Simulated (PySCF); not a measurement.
Run record for `CCSCCCF`: mPW1PW91/6-31++G**, grid level 1, damping 0.2 at the start, DIIS from the seventh cycle, TDA, 1 singlet.

Method: TDA mPW1PW91/6-31++G**, vertical, gas phase, core orbitals frozen in the response (PySCF 2.14.0, density-fitted response routines). Geometry: GFN2-xTB. The command runs a driver script over a list of jobs; the input below is this job's line of settings and its coordinates in Å.

Command:
```bash
OMP_NUM_THREADS=1 python probes_run.py task.json out
```

Input:
```
{"job": {"kind": "uv", "xc": "mPW1PW91", "basis": "6-31++G**", "nstates": 1, "ntriplets": 2, "tda": true, "scf": {"damp": 0.2}, "grid": 1}, "charge": 0, "multiplicity": 1}
C      2.402642     0.802672    -0.022289
C      1.964493    -0.581291     0.415891
S      0.990594    -1.472440    -0.846919
C     -0.492705    -0.426937    -1.010144
C     -1.381263    -0.461516     0.224633
C     -2.664481     0.326949     0.003996
F     -2.380514     1.663229    -0.154743
H      3.089303     1.217022     0.713439
H      1.553675     1.477458    -0.108099
H      2.908980     0.752620    -0.983785
H      2.827524    -1.227817     0.572691
H      1.381014    -0.547139     1.335832
H     -1.016540    -0.840056    -1.872339
H     -0.178852     0.589290    -1.244078
H     -1.641823    -1.493453     0.464324
H     -0.852961    -0.029898     1.077192
H     -3.332838     0.249799     0.867575
H     -3.185008     0.007824    -0.904815
```

Task: Predict the output.

Result: 
```
damping 0.20 in the first 6 cycles
final grid: 64712 points
cycle   1  E = -695.0879789330  dE =  5.275e-01  |g| = 4.860e-01  |ddm| = 3.937e+00
cycle   2  E = -695.1105052193  dE = -2.253e-02  |g| = 4.119e-01  |ddm| = 1.040e+00
cycle   3  E = -695.1168242440  dE = -6.319e-03  |g| = 3.756e-01  |ddm| = 7.478e-01
cycle   4  E = -695.1183311849  dE = -1.507e-03  |g| = 3.685e-01  |ddm| = 6.808e-01
cycle   5  E = -695.1201915215  dE = -1.860e-03  |g| = 3.552e-01  |ddm| = 6.512e-01
cycle   6  E = -695.0917874206  dE =  2.840e-02  |g| = 5.487e-01  |ddm| = 8.312e-01
cycle   7  E = -695.0443789059  dE =  4.741e-02  |g| = 7.708e-01  |ddm| = 1.130e+00
cycle   8  E = -695.1407231171  dE = -9.634e-02  |g| = 1.303e-02  |ddm| = 6.060e-01
cycle   9  E = -695.1407369015  dE = -1.378e-05  |g| = 1.011e-02  |ddm| = 4.184e-02
cycle  10  E = -695.1407630086  dE = -2.611e-05  |g| = 1.023e-03  |ddm| = 2.023e-02
cycle  11  E = -695.1407632267  dE = -2.181e-07  |g| = 4.764e-04  |ddm| = 2.787e-03
cycle  12  E = -695.1407632858  dE = -5.919e-08  |g| = 5.134e-05  |ddm| = 8.988e-04
cycle  13  E = -695.1407632864  dE = -5.782e-10  |g| = 2.310e-05  |ddm| = 1.544e-04
converged SCF energy = -695.1407632864

Static polarisability (au): isotropic 80.208, principal 70.195 77.147 93.283

Singlet excitations
state   eV       nm        f      main configurations
  1   5.3297    232.6   0.02091   H->L 0.93

Triplet excitations (Tamm-Dancoff, eV): 5.0050 5.2319
```

H and L stand for HOMO and LUMO; the number after each pair is its weight.

Task: Give S1 in cm⁻¹ and kJ/mol.

Result: 5.3297 eV × 8065.54 = 42987 cm⁻¹; × 96.485 = 514.2 kJ/mol.

Task: How does the lowest singlet excitation compare with the HOMO–LUMO gap?

Result: HOMO -6.34 eV and LUMO -0.13 eV give a gap of 6.21 eV; S1 at 5.33 eV lies 0.88 eV below it.

In short: SCF converged in 13 cycles with 196 basis and 853 fitting functions; HOMO -6.34 eV, LUMO -0.13 eV; lowest singlet 5.33 eV; lowest triplet 5.00 eV (Tamm–Dancoff); mean polarisability 80.2 au.

All basis functions are spherical, in the Pople sets too.

Task: Estimate the wall time. Hardware: an Arm Neoverse V2 with one thread, no GPU, on a shared host. And the peak memory of the process?

Result: About 19 s, with 0.78 GiB resident at the peak, the Python interpreter and its libraries included.

The values belong to the conformer `[CH3:1][CH2:2][S:3][CH2:4][CH2:5][CH2:6][F:7]`: C1–C2–S3–C4 -63°, C2–S3–C4–C5 -69°, S3–C4–C5–C6 -175°, C4–C5–C6–F7 -66°.
